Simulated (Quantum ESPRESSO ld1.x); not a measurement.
The numbers below are computed, except where a source is named.
Th IV, 87 electrons, occupied as [Rn] 5f1.

Code: ld1.x of Quantum ESPRESSO 7.5. Model: scalar-relativistic Kohn-Sham, revPBE, spin-unpolarised, spherical densities, point nucleus.

Energy parts (eV):
part                      energy
total                  -719654.4
kinetic                 839901.5
electron-nucleus      -1814316.5
Hartree                 267103.5
exchange-correlation    -12342.9

Orbitals (lengths in bohr, moments of r in powers of bohr; <r^-3> diverges for s and p1/2):
| orbital | occ. | eigenvalue (eV) | <r^-3> | <1/r> | <r> | <r^2> |
|---|---|---|---|---|---|---|
| 1s | 2 | -110084.448 | - | 118.3 | 0.01408 | 0.0002779 |
| 2s | 2 | -20427.856 | - | 27.85 | 0.05918 | 0.004166 |
| 2p | 6 | -17087.660 | 43310 | 23.48 | 0.05487 | 0.003689 |
| 3s | 2 | -5132.990 | - | 10.28 | 0.1527 | 0.02669 |
| 3p | 6 | -4200.888 | 10420 | 9.044 | 0.1565 | 0.02843 |
| 3d | 10 | -3367.639 | 1179 | 8.413 | 0.1422 | 0.02364 |
| 4s | 2 | -1303.871 | - | 4.474 | 0.3316 | 0.1240 |
| 4p | 6 | -999.294 | 2704 | 3.953 | 0.3565 | 0.1442 |
| 4d | 10 | -684.270 | 277.5 | 3.570 | 0.3707 | 0.1581 |
| 4f | 14 | -346.966 | 61.15 | 3.221 | 0.3702 | 0.1610 |
| 5s | 2 | -300.870 | - | 1.994 | 0.6975 | 0.5436 |
| 5p | 6 | -208.271 | 616.7 | 1.722 | 0.7857 | 0.6926 |
| 5d | 10 | -108.849 | 50.55 | 1.415 | 0.9320 | 0.9871 |
| 5f | 1 | -22.642 | 4.281 | 0.8386 | 1.578 | 3.029 |
| 6s | 2 | -65.103 | - | 0.8496 | 1.543 | 2.654 |
| 6p | 6 | -42.819 | 102.0 | 0.6878 | 1.868 | 3.903 |
| 6d | 0 | -21.420 | 5.428 | 0.4741 | 2.665 | 8.024 |
| 7s | 0 | -20.915 | - | 0.3703 | 3.430 | 13.03 |

The highest occupied level is 5f at -22.642 eV. For comparison, the ionisation energy in NIST's Atomic Spectra Database is 28.65 eV (measured). In exact Kohn-Sham theory the highest level is minus the ionisation energy, but local and semilocal functionals leave it too shallow, through self-interaction and a potential that decays too fast; potentials with the right tail come closer. Summed over all electrons, <r^2> = 52.31 bohr^2, which gives a Langevin (diamagnetic) susceptibility term of -41.4 x 10^-6 cm^3/mol.

Beside tabulated values, note that spin-unpolarised runs miss the spin-polarisation part of the exchange energy of open shells, and scalar-relativistic runs lack spin-orbit coupling.

The calculation behind this took 1.9 s of wall time on one thread (processor not recorded).
